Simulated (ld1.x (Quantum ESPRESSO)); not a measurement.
## Pseudopotential generation for Ac (Z = 89): ultrasoft, PBE, scalar-relativistic.

- Element: Ac (Z = 89)
- Generator: ld1.x (Quantum ESPRESSO) 7.5
- Type: ultrasoft
- Functional: PBE
- Relativity: scalar-relativistic
- Frozen core: [Xe] 4f14 5d10
- Valence charge: 11
- Reference configuration: 5f0 6s2 6p6 6d1 7s1.5 7p0.5
- Partial waves: 6s (bound): rcut 2.30, rcutus 2.70 bohr; 7s (bound): rcut 2.30, rcutus 2.70 bohr; 6p (bound): rcut 3.05, rcutus 3.80 bohr; 7p (bound): rcut 3.05, rcutus 3.80 bohr; 6d (bound): rcut 2.15, rcutus 2.85 bohr; 6d channel at 5.05 Ry: rcut 2.15, rcutus 2.85 bohr; 5f (bound, empty): rcut 1.35, rcutus 1.90 bohr; 5f channel at 0.7 Ry: rcut 1.35, rcutus 1.90 bohr
- Local potential: all-electron potential smoothed inside 2.30 bohr (lloc = -1)
- Core correction: a·sin(br)/r model core, default radius (core density twice the valence density)
- Augmentation charge: PSQ, inside the norm-conserving radii

All-electron outer shells of the reference configuration (PBE, scalar-relativistic, ld1.x):

| shell | level (eV) | outermost node (bohr) | outermost maximum (bohr) |
| --- | --- | --- | --- |
| 5p | -175.81 | 0.43 | 0.75 |
| 5d | -80.80 | 0.45 | 0.86 |
| 6s | -41.26 | 0.84 | 1.45 |
| 6p | -20.78 | 0.95 | 1.75 |
| 7s | -4.34 | 1.90 | 3.71 |
| 6d | -2.74 | 1.17 | 2.62 |
| 7p | -1.49 | 2.39 | 5.20 |
| 5f | -0.58 | 0.47 | 1.27 |

Q: Is the overlap operator S = 1 + Σ q|β⟩⟨β| positive definite (Bessel basis up to 400 Ry)?

A: No: its lowest eigenvalue is -0.350, in the p channel, so the generalised eigenproblem breaks down once the basis is large enough.

Test run stopped at test 1 of 7 (negative rho).

The ghost test of this file was not conclusive. Its overlap operator is not positive definite in a basis up to 400 Ry (lowest eigenvalue p -0.35), so the file is unfit for use: the generalised eigenproblem breaks down once the basis is large enough, and its test numbers describe a broken file.

The run behind this took 2.3 s on one thread (processor not recorded).
